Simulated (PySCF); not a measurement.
Isomers of C3H9BO. Method: PBE0-D3(BJ)/def2-SVP geometry optimisation, gas phase in PySCF. Energies are electronic, without zero-point or thermal terms, for one conformer each. No frequencies were run at this level. Point groups hold within 0.08 Å.

Question: Order them by energy at this level, lowest first, and give relative energies in kcal/mol.
A. `[H]B([H])([H])<-O=C(C)C` (B(OCMe2)H3)
B. `[BH2:1][O:2][CH:3]([CH3:4])[CH3:5]` with H–B1–O2–C3 0° and 180°, B1–O2–C3–C4 -119°

Answer: B (0.0), A (31.9).

```tsv
SMILES	E (Eh)	E rel (kcal/mol)	dipole (D)	point group	A, B, C (MHz)
BOC(C)C	-219.42132	0.0	1.94	Cs	7641, 3915, 2938
[H]B([H])([H])<-O=C(C)C	-219.37055	31.9	6.42	Cs	8336, 3853, 2785
```

Q: How do the relative energies change in single points at wB97X-D/def2-SVPD (no added dispersion term) on the same geometries?

A: 
```
                 SMILES  PBE0-D3(BJ)/def2-SVP (kcal/mol)  wB97X-D/def2-SVPD (kcal/mol)  shift
                BOC(C)C                              0.0                           0.0    0.0
[H]B([H])([H])<-O=C(C)C                             31.9                          33.1   +1.2
```

Each column counts from its own lowest isomer. The order is unchanged; the largest shift is 1.2 kcal/mol.

Wall times with 14 atoms in the input: TDDFT wB97X-D/def2-SVPD (2 runs), 54 to 60 s each; PBE0-D3(BJ)/def2-SVP geometry optimisation (2 runs), 45 to 86 s each. They ran on one thread of AMD EPYC (where recorded). The times give a sense of scale, and aren't a controlled comparison. Some hosts were shared, so the times are rough.
